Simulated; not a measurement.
Computed with an electronic-structure code on PBE0-D4/def2-TZVP structures; ΔE is electronic, products minus reactants. CCSD(T)/CBS adds triple-zeta CCSD(T) − MP2 to the extrapolated MP2 energy (def2 sets, frozen cores). DFT in def2-TZVPP. B3LYP here is the variant with VWN-RPA as its local correlation; programs differ in this. Each species was taken in one conformer, which may not be the lowest.

Consider the formal exchange of groups at the Si–B bond: `C=C[SiH2]BN` + `NC(=O)S` → `C=C[SiH2]C(=O)S` + `NBN`.

| level | ΔE (kJ/mol) | difference from CCSD(T)/CBS |
| --- | --- | --- |
| PBE-D4 | -82.7 | 12.0 |
| r2SCAN-D4 | -88.0 | 6.7 |
| PBE0-D4 | -81.0 | 13.7 |
| B3LYP-D4 | -93.0 | 1.7 |
| ωB97X-V | -83.8 | 10.9 |
| ωB97M-V | -91.9 | 2.8 |
| B2PLYP | -94.6 | 0.1 |
| PBE | -81.6 | 13.1 |
| r2SCAN | -87.5 | 7.2 |
| PBE0 | -79.9 | 14.8 |
| B3LYP | -91.3 | 3.4 |
| HF/def2-TZVPP | -88.8 | 5.9 |
| MP2/def2-TZVPP | -97.4 | -2.7 |
| SCS-MP2/def2-TZVPP | -96.6 | -1.9 |
| CCSD/def2-TZVPP | -91.1 | 3.6 |
| CCSD(T)/def2-TZVPP | -92.1 | 2.6 |
| HF/def2-QZVPP | -89.8 | 4.9 |
| MP2/def2-QZVPP | -99.2 | -4.5 |
| SCS-MP2/def2-QZVPP | -98.6 | -3.9 |
| HF/CBS(def2) | -90.0 | 4.7 |
| MP2/CBS(def2) | -99.9 | -5.2 |
| CCSD/CBS(def2) | -93.7 | 1.0 |
| CCSD(T)/CBS | -94.7 | 0 |

Largest T1 diagnostic among the species: 0.016.

In def2-TZVPP, CCSD(T) changes the Hartree–Fock value by −3.3 kJ/mol (the triples alone add −1.0 kJ/mol) and MP2 changes it by −8.5 kJ/mol.

CCSD(T)/CBS has its own doubt, a few kJ/mol and more with outer-core shells, so smaller differences from it don't rank the levels.

Wall times of runs on species here (7 to 13 atoms): PBE-D4/def2-TZVPP single point (4 runs), 1.8 to 3.1 s each; r2SCAN-D4/def2-TZVPP single point (4 runs), 3.5 to 5 s each; MP2/def2-QZVPP single point (4 runs), 11 to 29 s each; CCSD(T)/def2-TZVPP single point (4 runs), 27 s to 3.1 min each. They ran on 2 to 4 threads of Arm Neoverse V2 or Intel Xeon at 2.6 GHz (where recorded). Some hosts were shared, and the program was a development build.
